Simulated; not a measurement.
Task: Ionisation of the rutherfordium ion Rf2+, [Rn] 5f14 7s2, to [Rn] 5f14 7s1 as the strength of local exchange is varied. Calculated with a radial shooting solver on a logarithmic mesh with Libxc functionals: scalar-relativistic Kohn-Sham, Slater X-alpha exchange (alpha = 2/3 is LDA exchange), no correlation, spin-polarised, spherical densities, finite nucleus; Fermi nuclear charge, rms radius 5.95 fm (estimated from 0.836 A^(1/3) + 0.57 fm).

alpha  E(Rf2+) (hartree)  exchange (hartree)  IE (eV)  -e of the level emptied (eV)  <r> of it (bohr)
0.563        -38342.3709           -474.0342   22.045                   18.582 (7s)             2.893
0.57         -38348.3278           -480.0061   22.103                   18.644 (7s)             2.889
0.654        -38419.8868           -551.8172   22.811                   19.396 (7s)             2.847
0.667        -38430.9739           -562.9554   22.921                   19.514 (7s)             2.841
0.672        -38435.2390           -567.2411   22.964                   19.559 (7s)             2.839
0.686        -38447.1841           -579.2462   23.083                   19.686 (7s)             2.832
0.898        -38628.5395           -761.9689   24.925                   21.658 (7s)             2.734
x            -38458.2794           -590.4005   23.194                   19.804 (7s)             2.826

Which alpha was used in the last row?

Result: alpha = 0.699. NIST Atomic Spectra Database: 23.84 eV (theoretical). The Delta-SCF value meets it near alpha = 0.77.

Beside tabulated values, note that scalar-relativistic runs lack spin-orbit coupling.

Cost: 16 timed runs behind this took 0.26 to 0.31 s of wall time each (median 0.27 s), on one thread (processor not recorded).
